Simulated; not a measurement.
Results of a calculation; reference values are marked as such.
The mean radii <r> (bohr) of the occupied orbitals of an atom or ion are listed with their occupations. Level of theory: Dirac Kohn-Sham, relativistic LDA (MacDonald-Vosko exchange, VWN5 correlation), spin-unpolarised, spherical densities, finite nucleus; Fermi nuclear charge, rms radius of each element as measured or else 0.836 A^(1/3) + 0.57 fm (a radial shooting solver on a logarithmic mesh with Libxc functionals).

| orbital | occ. | <r> |
|---|---|---|
| 1s1/2 | 2 | 0.01247 |
| 2s1/2 | 2 | 0.05142 |
| 2p1/2 | 2 | 0.04123 |
| 2p3/2 | 4 | 0.05224 |
| 3s1/2 | 2 | 0.1336 |
| 3p1/2 | 2 | 0.1248 |
| 3p3/2 | 4 | 0.1440 |
| 3d3/2 | 4 | 0.1236 |
| 3d5/2 | 6 | 0.1292 |
| 4s1/2 | 2 | 0.2771 |
| 4p1/2 | 2 | 0.2726 |
| 4p3/2 | 4 | 0.3039 |
| 4d3/2 | 4 | 0.2925 |
| 4d5/2 | 6 | 0.3010 |
| 4f5/2 | 4 | 0.2738 |

Name the element and its charge. Open shells, if any, fill j = l - 1/2 first.

Answer. Z = 98, californium, charge +48: Cf48+ in [Kr] 4d10 4f4. The 1s radius gives Z: for a bare nucleus <r> = (2 gamma + 1)/(2Z) with gamma = sqrt(1 - (Z/c)^2), 0.01223 bohr for Z = 98, and screening makes it slightly larger (0.01247 here). The occupations add up to 50, and the charge is Z minus that.

The calculation behind this took 0.12 s (wall time) on one thread (processor not recorded).
